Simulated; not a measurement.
Kinetic energies: the exact non-interacting value of the Kohn-Sham orbitals and orbital-free approximations, as 100 (|E| - |E exact|)/|E exact|, negative where the magnitude is too small. Species: Si4+ [Ne]; Sg13+ [Rn] 5f7; Fe3+ [Ar] 3d5; Te+ [Kr] 4d10 5s2 5p3; Bi [Hg] 6p3. Method: non-relativistic Kohn-Sham, LDA (Slater exchange, Perdew-Wang correlation), spin-polarised, spherical densities, point nucleus; computed with a radial shooting solver on a logarithmic mesh with Libxc functionals. Every spin shell is full or empty, so the densities are truly spherical. Functionals are evaluated on that one density, not self-consistently.

functional          Si4+    Sg13+     Fe3+      Te+       Bi
exact (hartree)  283.795  35852.4  1257.70  6604.75  20084.0
Thomas-Fermi       -7.51    -4.22    -6.55    -5.24    -4.55
von Weizsacker    -35.92   -67.75   -47.92   -59.01   -65.06
TF + vW           +56.57   +28.03   +45.53   +35.75   +30.38
TF + vW/9          -0.39    -0.64    -0.77    -0.68    -0.67
TF + vW/5          +5.31    +2.23    +3.86    +2.96    +2.43
LC94               +0.24    +0.03    -0.02    +0.06    +0.03
APBEK              +0.36    +0.04    +0.08    +0.11    +0.05
revAPBEK           +0.76    +0.16    +0.35    +0.29    +0.18
Thakkar            +0.08    -0.85    -0.41    -0.59    -0.79
Pearson            -1.67    -0.76    -1.32    -0.91    -0.82
PG1               +26.98   +11.15   +20.00   +14.81   +12.22
DePristo-Kress     +0.20    -0.21    -0.09    -0.11    -0.19
Ernzerhof          +0.43    -0.46    -0.32    -0.41    -0.47

Time and hardware: 5 timed runs behind this took 0.1 to 0.34 s of wall time each (median 0.24 s), on one thread (processor not recorded).
